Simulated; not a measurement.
Reaction (cleavage of the Sn–B bond): `O[BH][SnH2][F]` + CH₃OH → `C[O][SnH2][F]` + `BO`

Isolated molecules relaxed with PBE0-D4/def2-TZVP; ΔE leaves out vibrations. CCSD(T)/CBS is the MP2 limit (def2-TZVPP, def2-QZVPP) plus CCSD(T) − MP2 in def2-TZVPP, frozen cores. This one scheme is used for every species. DFT in def2-TZVPP. Elements past krypton have def2 core potentials. For Sn outer-core shells are correlated without core-valence functions, which leaves a few kJ/mol of doubt a bond. Each species was taken in one conformer, which may not be the lowest.

`O[BH][SnH2][F]`:

Cartesian coordinates in Å:
```
O 1.787 0.340 -0.475
B 1.147 -0.030 0.635
Sn -1.079 -0.190 0.230
F -0.709 0.347 -1.635
H 1.181 0.466 -1.229
H 1.756 -0.224 1.643
H -1.882 -1.687 0.064
H -2.201 0.979 0.768
```

CH₃OH:

```xyz
6

C    -0.058    0.128   -0.327
O     0.132    0.175    1.068
H    -0.204    1.154   -0.665
H    -0.944   -0.453   -0.610
H     0.813   -0.283   -0.854
H     0.261   -0.720    1.388
```

`C[O][SnH2][F]`:

Z-matrix (Å, degrees):
```
C
O 1 1.409
H 1 1.093 2 108.0
H 1 1.099 2 112.6 3 118.8
H 1 1.096 2 111.9 3 -119.0
Sn 2 1.945 1 120.6 3 -171.8
F 6 1.923 2 105.1 1 -63.9
H 6 1.701 2 110.5 1 48.4
H 6 1.692 2 106.7 1 -177.6
```

`BO`:

Z-matrix (Å, degrees):
```
B
O 1 1.348
H 1 1.196 2 116.8
H 1 1.202 2 120.7 3 -180.0
H 2 0.961 1 113.5 3 180.0
```

Is it downhill or uphill in electronic energy at CCSD(T)/CBS, and by how much? (Best estimate.)

The calculation gave: Downhill: ΔE = -20.8 kJ/mol.

What do these levels give: PBE-D4, BLYP-D4, r2SCAN-D4, CAM-B3LYP-D4, ωB97X-V, B2PLYP, PBE0, CAM-B3LYP, SCS-MP2/def2-TZVPP, CCSD/def2-TZVPP, MP2/def2-QZVPP, HF/CBS(def2)? (An estimate is asked.)

Computed: PBE-D4 -4.7, BLYP-D4 -18.3, r2SCAN-D4 -14.0, CAM-B3LYP-D4 -21.0, ωB97X-V -21.0, B2PLYP -22.5, PBE0 -6.5, CAM-B3LYP -20.6, SCS-MP2/def2-TZVPP -28.0, CCSD/def2-TZVPP -20.4, MP2/def2-QZVPP -24.2, HF/CBS(def2) -43.0 kJ/mol.

Largest T1 diagnostic among the species: 0.015.

Leaving LDA and LC-ωPBE aside and taking each functional with its dispersion term where it has one, the values, not all of them listed here, spread over 18.6 kJ/mol, from BHLYP-D4 to PBE-D4. LDA lies +14.4 kJ/mol from PBE without D4. At CCSD(T), def2-SVP lies +3.4 kJ/mol from the extrapolated value and def2-TZVPP +1.6 kJ/mol.

Wall-clock times of runs on species here (5 to 9 atoms): BLYP-D4/def2-TZVPP single point (4 runs), 0.65 to 2.2 s each on 2 to 4 threads; BHLYP-D4/def2-TZVPP single point (4 runs), 0.66 to 2.7 s each on 2 to 4 threads; B3LYP-D4/def2-TZVPP single point (4 runs), 0.85 to 4.3 s each on 2 to 4 threads; LC-wPBE/def2-TZVPP single point, 2.5 s on 2 threads; PBE0-D4/def2-TZVP relaxation (4 runs), 3.9 to 73 s each on 2 to 4 threads; CCSD(T)/def2-QZVPP single point (2 runs), 37 to 87 s each on 2 threads. The processor was AMD EPYC 7B13 (where recorded). Some hosts were shared, so the times are rough. The program was a development build.
